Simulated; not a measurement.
Reactions of CH₅NSeSi, SMILES `N=C[SiH2][SeH]`.

Program: an electronic-structure code. Geometries: PBE0-D4/def2-TZVP. ΔE: electronic, gas phase. CCSD(T)/CBS adds triple-zeta CCSD(T) − MP2 to the extrapolated MP2 energy (def2 sets, frozen cores). This one scheme is used for every species, atoms too. DFT in def2-TZVPP. Open shells (•) are unrestricted, without spin–orbit coupling. Spin–orbit coupling would lower the free atoms: a little for C, Si; clearly for Se. For Br, Se outer-core shells are correlated without core-valence functions, so the limit isn't a true one: a few kJ/mol of doubt a bond, and 10 to 20 or more in all where bonds break to atoms. Scalar relativity is left out up to krypton. One conformer a species, not always the lowest.

```tsv
reaction	CCSD(T)/CBS(def2) (eV)
`N=C[SiH2][SeH]` + `CC[SeH]` → `CC[Se]C=N` + `[SiH3][SeH]`	0.05
`N=C[SiH2][SeH]` + `BCN=C` → `BC/N=C/[SeH]` + `N=C[SiH3]`	?
`N=C[SiH2][SeH]` + `FC1C=N1` → `FC1([SeH])C=N1` + `N=C[SiH3]`	1.24
`N=C[SiH2][SeH]` + HBr → `[SeH][SiH2]Br` + `C=N`	?
`N=C[SiH2][SeH]` → `N=C([SiH3])[SeH]`	0.85
`N=C[SiH2][SeH]` → `N=C[SeH]` + `[SiH2]`	3.27
`N=C[SiH2][SeH]` + H₂O → `N=C[SiH2]O` + H₂Se	-0.32
`N=C[SiH2][SeH]` + CH₃SH → `CS[SiH2][SeH]` + `C=N`	-0.74
`N=C[SiH2][SeH]` + `[AlH3]` → `[AlH2][SeH]` + `N=C[SiH3]`	?
`N=C[SiH2][SeH]` → C• + 5 H• + N• + Se• + Si•	30.95
```

Problem. Fill in the missing values. (An estimate is asked.)

Solution. The program gave: `N=C[SiH2][SeH]` + `BCN=C` → `BC/N=C/[SeH]` + `N=C[SiH3]`: +0.99 eV; `N=C[SiH2][SeH]` + HBr → `[SeH][SiH2]Br` + `C=N`: -1.07 eV; `N=C[SiH2][SeH]` + `[AlH3]` → `[AlH2][SeH]` + `N=C[SiH3]`: -0.69 eV.

Largest T1 diagnostic: 0.014, for `[SiH2]`.

Wall times of runs on species here (2 to 12 atoms): PBE0-D4/def2-TZVPP single point (22 runs), 0.2 to 4.2 s each; PBE0-D4/def2-TZVP relaxation (22 runs), 0.8 to 89 s each; CCSD(T)/def2-TZVPP single point (22 runs), 0.3 s to 4.8 min each; PBE0-D4/def2-TZVP vibrational analysis (17 runs), 0.8 s to 2.3 min each. They ran on 2 to 4 threads of various AMD EPYC, Arm Neoverse and Intel Xeon processors (where recorded). Some hosts were shared, and the program was a development build.
